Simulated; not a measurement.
Reactions of `[F][Ge][Cl]`.

Gas-phase electronic energies from the program, PBE0-D4/def2-TZVP geometries. CCSD(T)/CBS is the MP2 limit (def2-TZVPP, def2-QZVPP) plus CCSD(T) − MP2 in def2-TZVPP, frozen cores. This one scheme is used for every species. DFT in def2-TZVPP. def2 core potentials past Kr. For Ge, In outer-core shells are correlated without core-valence functions, which leaves a few kJ/mol of doubt a bond. Scalar relativity is left out up to krypton. Each species was taken in one conformer, which may not be the lowest.

| reaction | PBE0-D4 (kJ/mol) | CCSD/CBS(def2) (kJ/mol) | CCSD(T)/CBS(def2) (kJ/mol) |
| --- | --- | --- | --- |
| `[F][Ge][Cl]` + `C[CH](C)[InH2]` → `[CH3][Ge][Cl]` + `C[CH](F)[InH2]` | 166 | 171 | 173 |
| `[F][Ge][Cl]` + NH₃ → `[NH2][Ge][Cl]` + H–F | 39 | 37 | 36 |
| `[F][Ge][Cl]` + H₂O → `[OH][Ge][F]` + HCl | 30 | 26 | 26 |
| `[F][Ge][Cl]` + `C[O][AlH][O]C` → `C[O][Ge][F]` + `C[O][AlH][Cl]` | -11 | -15 | -16 |
| `[F][Ge][Cl]` + `C[CH](C)[InH2]` → `C[CH](C)[Ge][F]` + `[Cl][InH2]` | -14 | -20 | -17 |
| `[F][Ge][Cl]` + H₂ → `[F][GeH]` + HCl | 135 | 128 | 134 |
| `[F][Ge][Cl]` + `CC(C)OB(F)S` → `CC(C)[O][Ge][F]` + `FB(S)Cl` | 79 | 81 | 76 |

Largest T1 diagnostic: 0.015, for `C[O][Ge][F]`.

Wall-clock times of runs on species here (2 to 13 atoms): CCSD(T)/def2-QZVPP single point (7 runs), 0.15 to 29 s each; PBE0-D4/def2-TZVP vibrational analysis (18 runs), 0.15 s to 10 min each. They ran on 2 to 4 threads of various AMD EPYC, Arm Neoverse and Intel Xeon processors (where recorded). Some hosts were shared with other jobs. The program was a development build.
